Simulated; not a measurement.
Start from `BOC#N` and change one atom or group to get `N#COCF`.

PBE0-D4/def2-TZVP geometries, multiplicity 1. Each molecule was computed in one conformer, which needn't be the lowest.

```
                                          property  `BOC#N`
             HOMO energy (ωB97M-V/def2-TZVPP) / eV   -11.80
  size of the dipole moment (B3LYP/def2-TZVPP) / D     3.36
size of the dipole moment (ωB97M-V/def2-TZVPP) / D     3.38
             LUMO energy (ωB97M-V/def2-TZVPP) / eV    -0.02
              HOMO–LUMO gap (PBE0/def2-TZVPP) / eV     7.48
                 LUMO energy (PBE/def2-TZVPP) / eV    -3.03
```

**Question.** What does the change do to each property? (Best estimate.)

**Answer.** Computed: 
```
                                          property  `N#COCF`  shift
             HOMO energy (ωB97M-V/def2-TZVPP) / eV    -11.44   0.36
  size of the dipole moment (B3LYP/def2-TZVPP) / D      4.24   0.88
size of the dipole moment (ωB97M-V/def2-TZVPP) / D      4.24   0.86
             LUMO energy (ωB97M-V/def2-TZVPP) / eV      2.30   2.32
              HOMO–LUMO gap (PBE0/def2-TZVPP) / eV      9.68   2.20
                 LUMO energy (PBE/def2-TZVPP) / eV     -0.42   2.61
```

With PBE0 the HOMO rises by 0.38 eV and the LUMO rises by 2.58 eV, so the gap widens by about 2.20 eV. PBE moves the HOMO by 0.50 eV and ωB97M-V by 0.36 eV. Dipoles are sizes alone; their direction can turn.

B3LYP here is the variant with VWN-RPA as its local correlation; programs differ in this.

Positive LUMOs are unbound, so they and the gaps depend on the basis.

Wall times of runs on species here (6 to 7 atoms): PBE0-D4/def2-TZVPP single point (2 runs), 1.6 to 1.8 s each; wB97M-V/def2-TZVPP single point (2 runs), 6 to 6.5 s each; B97M-V/def2-TZVPP single point, 7 s; PBE0-D4/def2-TZVP relaxation (2 runs), 15 to 23 s each; PBE0-D4/def2-TZVP vibrational analysis, 47 s. They ran on 2 threads of AMD EPYC 7R13 or Arm Neoverse V1. The hosts were shared with other jobs. The program was a development build.
